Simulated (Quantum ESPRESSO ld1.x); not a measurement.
Q: Species: At III. Configuration: [Xe] 4f14 5d9 6s2 6p3 7p1 (not the ground configuration). Method: Dirac Kohn-Sham, LDA (Slater exchange, VWN5 correlation), spin-unpolarised, spherical densities, point nucleus; open shells fill j = l - 1/2 first; computed with ld1.x of Quantum ESPRESSO 7.5.

Spin-orbit splittings of the eigenvalues, e(l+1/2) - e(l-1/2), with zeta = 2 splitting/(2l+1) and mean radii in bohr:

| shell | occ. | splitting (eV) | zeta (eV) | <r> j=l-1/2 | <r> j=l+1/2 |
|---|---|---|---|---|---|
| 2p | 6 | 2598 | 1732 | 0.05197 | 0.06127 |
| 3p | 6 | ? | ? | 0.1560 | 0.1729 |
| 3d | 10 | 123.2 | 49.28 | 0.1498 | 0.1549 |
| 4p | 6 | 146.5 | 97.69 | 0.3633 | 0.3986 |
| 4d | 10 | 27.33 | 10.93 | 0.4001 | 0.4112 |
| 4f | 14 | 6.506 | 1.859 | 0.4147 | 0.4205 |
| 5p | 6 | 30.45 | 20.30 | 0.8304 | 0.9147 |
| 5d | 9 | 4.120 | 1.648 | 1.081 | 1.114 |
| 6p | 3 | 4.470 | 2.980 | 2.070 | 2.294 |
| 7p | 1 | 0.8969 | 0.5979 | 4.778 | 5.136 |

Estimate the 3p splitting.

A: 585.6 eV (zeta = 390.4 eV).

Time and hardware: the calculation behind this took 1.8 s on one thread (processor not recorded).
